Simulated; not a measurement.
Reactions of C$_{4}$H$_{10}$F$_{2}$InN, SMILES `CC(C)(C)[NH][In]([F])[F]`.

Computed with an electronic-structure code on PBE0-D4/def2-TZVP structures; ΔE is electronic, products minus reactants. CBS: MP2 limit from def2 TZ/QZ plus the TZ coupled-cluster correction, frozen cores. This one scheme is used for every species, atoms too. Open shells (•) are unrestricted, without spin–orbit coupling. Spin–orbit coupling would lower the free atoms: a little for C, F; strongly for In. def2 core potentials past Kr. Bonds to In, Se are less sure, by a few kJ/mol each and by 10 to 20 or more in all where they break to atoms, as the def2 sets lack core-valence functions. Scalar relativity is left out up to krypton. One conformer a species, not always the lowest.

**Question.** Order these by ΔE at CCSD(T)/CBS, lowest first. (Estimate.)
A. `CC(C)(C)[NH][In]([F])[F]` + `C[SeH]` → `C[Se][In]([F])[F]` + `CC(C)(C)N`
B. `CC(C)(C)[NH][In]([F])[F]` + SiH₄ → `[F][In]([F])[SiH3]` + `CC(C)(C)N`
C. `CC(C)(C)[NH][In]([F])[F]` → 4 C• + 2 F• + 10 H• + In• + N•
D. `CC(C)(C)[NH][In]([F])[F]` + HCl → `CC(C)(C)Cl` + `[NH2][In]([F])[F]`
E. `CC(C)(C)[NH][In]([F])[F]` → `[NH2][In]([F])[F]` + `C=C(C)C`
F. `CC(C)(C)[NH][In]([F])[F]` + CH₃OH → `C[O][In]([F])[F]` + `CC(C)(C)N`
G. `CC(C)(C)[NH][In]([F])[F]` + HCl → `[F][In]([F])[Cl]` + `CC(C)(C)N`

**Answer.** A (-91.2 kJ/mol), G (-76.0 kJ/mol), B (-35.6 kJ/mol), D (-8.9 kJ/mol), F (+11.4 kJ/mol), E (+82.4 kJ/mol), C (+6804.1 kJ/mol).

Largest T1 diagnostic: 0.017, for `C[O][In]([F])[F]`.

Wall-clock times of runs on species here (2 to 18 atoms): PBE0-D4/def2-TZVP relaxation (13 runs), 0.65 s to 1.8 min each on 2 to 4 threads, plus one NVIDIA H100 GPU for one of the runs; PBE0-D4/def2-TZVP vibrational analysis (12 runs), 1.5 s to 5.1 min each on 2 to 4 threads. They ran on various AMD EPYC, Arm Neoverse and Intel Xeon processors (where recorded). Some hosts and some GPUs were shared, and the program was a development build.
